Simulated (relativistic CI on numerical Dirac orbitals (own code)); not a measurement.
Radial Dirac CI calculation of Hg⁶⁶⁺.

Command:

```sh
python run_levels.py task.json out
```

Input:

```
atom Hg  Z=80  charge=66  electrons=14
nucleus A=202  rms_radius_fm=5.4648
hamiltonian dirac-coulomb  breit=on  qed=on  c_scale=0.8
orbitals kli  potential=per-configuration
slater_scale 1
correlation none
mixing on
grid step=0.0125 r_max=2.1
scf mixing=0.2 start=green max_iterations=20 tolerance=2e-08 node_fill=0.05
configurations
  [Ne] 3s2 3p2
  [Ne] 3s2 3p 3d
end
```

Output:

```
SCF 1: [Ne] 3s2 3p2
 iter      energy (Ha)   residual   last orbital (Ha)
    1    -15247.305419   5.52e+00   -340.54674
    2    -15262.842302   4.41e+00   -327.19816
    3    -15289.894512   9.47e-02   -278.90388
    4    -15289.898996   3.64e-02   -279.14891
    5    -15289.903024   3.21e-04   -278.66527
    6    -15289.902982   4.34e-04   -278.67134
    7    -15289.903032   1.73e-06   -278.66783
    8    -15289.903032   1.21e-06   -278.66783
    9    -15289.903032   5.32e-09   -278.66782
SCF 2: [Ne] 3s2 3p 3d
 iter      energy (Ha)   residual   last orbital (Ha)
    1    -15220.586152   5.53e+00   -328.35325
    2    -15236.383576   4.42e+00   -313.97424
    3    -15263.883922   9.90e-02   -262.28180
    4    -15263.892359   4.05e-02   -262.51706
    5    -15263.897000   3.98e-04   -261.95887
    6    -15263.897003   4.67e-04   -261.96724
    7    -15263.897057   3.34e-06   -261.96379
    8    -15263.897057   1.40e-06   -261.96377
    9    -15263.897057   1.15e-08   -261.96376
orbital energies (Ha): 1s -3498.8238  2s -813.3636  2p1/2 -790.9718  2p3/2 -655.3990  3s -323.0440  3p1/2 -315.0130  3p3/2 -278.6678
configuration averages (Ha): Dirac-Coulomb, Breit, QED
  3p2                         -15289.903032   31.052630   25.231980
  3p 3d                       -15263.897057   30.694786   25.182489
levels: no., configuration, term, J, E (cm-1), weight
   1 3p2                    3P   0                0.0  0.68
   2 3p2                    3P   1          7682182.9  1.00
   3 3p2                    1D   2          7763918.7  0.66
   4 3p 3d                  3F*  2          9688362.8  0.75
   5 3p 3d                  3D*  1         10032173.9  0.51
   6 3p 3d                  3P*  2         11366144.5  0.48
   7 3p 3d                  3F*  3         11405130.7  0.48
   8 3p2                    3P   2         15548025.7  0.66
   9 3p2                    1S   0         15748260.0  0.68
  10 3p 3d                  3D*  2         17642839.7  0.52
  11 3p 3d                  3F*  3         17731016.8  0.51
  12 3p 3d                  3P*  0         17734480.1  1.00
  13 3p 3d                  3P*  1         17735633.1  0.56
  14 3p 3d                  3F*  4         19019184.0  1.00
lowest total energy -15280.808372 Ha
end: converged
```

Against the reference input this run has: SCF mixing 0.2, iteration limit 20, speed of light × 0.8. The reference run ends at -14373.330809 Ha with Breit and QED terms. With a changed speed of light or nuclear radius the levels are not those of the real ion, and the QED model is not rescaled.

Run time about 0.055 s of CPU on one thread of Neoverse-V2 (shared host).
